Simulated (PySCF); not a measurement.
Members of one series of related molecules.

All values: wB97X-D/def2-SVPD (PySCF) at PBE0-D3(BJ)/def2-SVP geometries, gas phase, one conformer each. Core orbitals are frozen in the response; Δα² is half the sum of the squared differences of the principal polarisabilities. The calculation is non-relativistic, for germanium too.

**Question.** Rank by dipole moment, lowest first.
A. `[CH3:1][CH:2]([CH3:3])[GeH:4]1[CH2:5][CH:6]=[CH:7][CH2:8]1` with C1–C2–Ge4–C5 175°
B. `[CH3:1][O:2][CH2:3][GeH:4]1[CH2:5][CH:6]=[CH:7][CH2:8]1` with C1–O2–C3–Ge4 179°, O2–C3–Ge4–C5 52°
C. `[F:1][C:2]([F:3])=[C:4]([F:5])[GeH:6]1[CH2:7][CH:8]=[CH:9][CH2:10]1` with C2–C4–Ge6–C7 55°
D. `[CH3:1][N:2]([CH3:3])[GeH:4]1[CH2:5][CH:6]=[CH:7][CH2:8]1` with C1–N2–Ge4–C5 -98°

**Answer.** D (0.32 D), A (0.50 D), B (1.40 D), C (1.91 D).

**Question.** Rank by HOMO–LUMO gap, highest first.
A. `FC(F)=[C](F)[GeH]1[CH2]C=C[CH2]1`
B. `C[CH](C)[GeH]1[CH2]C=C[CH2]1`
C. `C[N](C)[GeH]1[CH2]C=C[CH2]1`

**Answer.** B (10.94 eV), A (10.69 eV), C (9.93 eV).

**Question.** Rank by HOMO energy, lowest first.
A. `C[N](C)[GeH]1[CH2]C=C[CH2]1`
B. `CO[CH2][GeH]1[CH2]C=C[CH2]1`
C. `FC(F)=[C](F)[GeH]1[CH2]C=C[CH2]1`

**Answer.** C (-9.12 eV), B (-8.70 eV), A (-7.76 eV).

All values together:

| SMILES | formula | μ (D) | HOMO (eV) | LUMO (eV) | α (Å³) | Δα (Å³) | electrons | α per electron (Å³) | ΔSCF removal energy (eV) |
| --- | --- | --- | --- | --- | --- | --- | --- | --- | --- |
| CO[CH2][GeH]1[CH2]C=C[CH2]1 | C6H12GeO | 1.40 | -8.70 | 2.20 | 15.35 | 2.27 | 88 | 0.174 | 8.86 |
| FC(F)=[C](F)[GeH]1[CH2]C=C[CH2]1 | C6H7F3Ge | 1.91 | -9.12 | 1.57 | 14.40 | 1.66 | 102 | 0.141 | 9.36 |
| C[CH](C)[GeH]1[CH2]C=C[CH2]1 | C7H14Ge | 0.50 | -8.75 | 2.19 | 16.28 | 2.89 | 88 | 0.185 | 8.88 |
| C[N](C)[GeH]1[CH2]C=C[CH2]1 | C6H13GeN | 0.32 | -7.76 | 2.16 | 15.75 | 3.02 | 88 | 0.179 | 7.77 |

Conformers: `[CH3:1][O:2][CH2:3][GeH:4]1[CH2:5][CH:6]=[CH:7][CH2:8]1` with C1–O2–C3–Ge4 179°, O2–C3–Ge4–C5 52°; `[F:1][C:2]([F:3])=[C:4]([F:5])[GeH:6]1[CH2:7][CH:8]=[CH:9][CH2:10]1` with C2–C4–Ge6–C7 55°; `[CH3:1][CH:2]([CH3:3])[GeH:4]1[CH2:5][CH:6]=[CH:7][CH2:8]1` with C1–C2–Ge4–C5 175°; `[CH3:1][N:2]([CH3:3])[GeH:4]1[CH2:5][CH:6]=[CH:7][CH2:8]1` with C1–N2–Ge4–C5 -98°.

Time and hardware: 4 timed runs behind this (TDDFT wB97X-D/def2-SVPD; inputs of 17 to 22 atoms) took 5.8 to 14 min of wall time each, on one thread of various Arm Neoverse and Intel Xeon processors (where recorded). Some hosts were shared with other jobs, which can slow a run.
